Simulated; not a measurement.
C4H5B, SMILES `B1C=CC=C1` (lower singlet) (charge 0, multiplicity 1). This singlet lies 1.01 eV below the relaxed triplet at the level frozen-core CCSD(T)/6-31g // B3LYP-D3(BJ)/def2-TZVP.

Z-matrix (Å, degrees):
```
C
C 1 1.3387
H 2 1.0806 1 123.61
H 1 1.0843 2 126.64 3 0.00
C 1 1.5146 4 121.76 2 -180.00
C 5 1.3387 1 111.61 4 180.00
H 6 1.0806 5 123.61 1 -179.99
H 5 1.0843 6 126.64 7 0.00
B 2 1.5795 3 130.33 1 180.00
H 9 1.1893 2 127.67 3 0.00
```
Charge 0, spin multiplicity 1.

Frozen-core energies in 6-31g from the program at a geometry from B3LYP-D3(BJ)/def2-TZVP; the HF reference has <S^2> = 0.00 (restricted, and unstable towards unrestricted orbitals) and the T1 diagnostic is 0.011.

```tsv
level	energy (Ha)	difference from CCSDT(Q) (mHa)
HF	-178.94107	450.96
MP2	-179.32981	62.22
CCSD	-179.37480	17.23
CCSD(T)	-179.39004	1.99
CCSDT	-179.39083	1.20
CCSDT(Q)	-179.39203	0.00
```
